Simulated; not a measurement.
A geometry relaxed with B3LYP-D3(BJ)/def2-TZVP run with an electronic-structure code, charge 0, multiplicity 1:

```xyz
5

Sn     0.0000     0.0000     0.0000
H      1.5015    -0.5314     0.6182
H     -1.0734     0.3034     1.2941
H     -0.6577    -1.2073    -1.0144
H      0.2296     1.4353    -0.8979
```

**Question.** Write the SMILES and the bond lengths and angles.

**Answer.** `[SnH4]`
Bonds (Å): Sn1–H2 1.709, Sn1–H3 1.709, Sn1–H4 1.709, Sn1–H5 1.709. Angles (°): H2–Sn1–H3 109.5, H2–Sn1–H4 109.5, H2–Sn1–H5 109.5, H3–Sn1–H4 109.5, H3–Sn1–H5 109.5, H4–Sn1–H5 109.5.
